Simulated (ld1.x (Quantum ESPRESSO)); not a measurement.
# PBE TM semilocal dataset for Pa (Z = 91), scalar-relativistic all-electron reference.

```json
{
 "Element": "protactinium (Pa)",
 "Generator": "ld1.x (Quantum ESPRESSO) 7.5",
 "Type": "norm-conserving Troullier–Martins (semilocal form)",
 "Functional": "PBE",
 "Relativity": "scalar-relativistic",
 "Frozen core": "[Xe] 4f14 5d10",
 "Valence charge": "13",
 "Reference configuration": "5f2 6s2 6p6 6d1 7s0 7p0 (charge +2)",
 "Partial waves": "6s (bound): rc 2.10 bohr; 6d (bound): rc 3.70 bohr; 5f (bound): rc 1.70 bohr; 6p (bound): rc 3.05 bohr",
 "Local potential": "the p channel",
 "Core correction": "Bessel-smoothed model core inside 1.70 bohr"
}
```

Estimate the cutoffs (Ry, on a coarse ladder) from which the occupation-weighted sum of valence levels, in a spherical-Bessel basis at the reference potential, stays within 10 and 1 mRy of its value at 400 Ry.

80 Ry and 100 Ry.

Which valence shell sets the plane-wave cutoff?

5f: its level needs 90 Ry to come within 1 mRy, against 40 Ry for 6s.

Its largest configuration-test error is +1910 meV (5f1 6s2 6p6 6d1 7s2 7p0), which is poor. 3 of 7 tests not solved or not reliable. Not counted: 5f2 6s2 6p6 6d1 7s2 7p0 (pseudo-atom not self-consistent, printed error -443 eV); 5f2 6s2 6p6 6d1 7s1 7p0 (solver errors, printed error -20.2 eV); 5f2 6s2 6p6 6d1 7s1.5 7p0 (solver errors, printed error -908 eV).

Timing: the calculation behind this took 4.5 s of wall time on one thread (processor not recorded).
